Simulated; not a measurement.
At2+, configuration [Hg] 6p3. Method: scalar-relativistic Kohn-Sham, PBE, spin-unpolarised, spherical densities, finite nucleus; Fermi nuclear charge, rms radius 5.5391 fm; computed with a radial shooting solver on a logarithmic mesh with Libxc functionals.

Normalised radial functions P(r) = r R(r), r in bohr:

```
   r/bohr * 4f, o 6s, + 6p (the largest magnitude, 1.61, reaches the edge; | marks zero, & curves that meet)
 0.001961                             &o
 0.002658                             &o
 0.003574                             & o
 0.004844                             & o
 0.006512                             & o
 0.008826                             *+o
  0.01187                             *&
  0.01608                             &+
  0.02162                            o* +
   0.0293                           o * +
   0.0394                          o  * +
  0.05339                           o |&
  0.07178                            +o  *
  0.09729                           + |  o  *
   0.1308                          +  |   o      *
   0.1773                            +|o               *
   0.2383                         o   |  +                    *
    0.323                         o   |   +                      *
   0.4378                             + o                     *
   0.5886                        +    |      o         *
   0.7977                       +     |    o   *
    1.072                        o    +  *
    1.453               o             |*      +
    1.954               o             *            +
    2.648                     o       *          +
    3.561                          o  *     +
    4.826                            o* +
    6.488                             &
```

4f: eigenvalue -213.76 eV, 0 radial nodes, <r> = 0.418 bohr, 90 % of the charge inside 0.657 bohr. 6s: eigenvalue -37.212 eV, 5 radial nodes at r = 0.0176, 0.0714, 0.184, 0.410, 0.929 bohr, <r> = 1.89 bohr, 90 % of the charge inside 2.70 bohr. 6p: eigenvalue -23.077 eV, 4 radial nodes at r = 0.0660, 0.189, 0.444, 1.07 bohr, <r> = 2.36 bohr, 90 % of the charge inside 3.41 bohr.

Run time: the calculation behind this took 0.15 s (wall time) on one thread (processor not recorded).
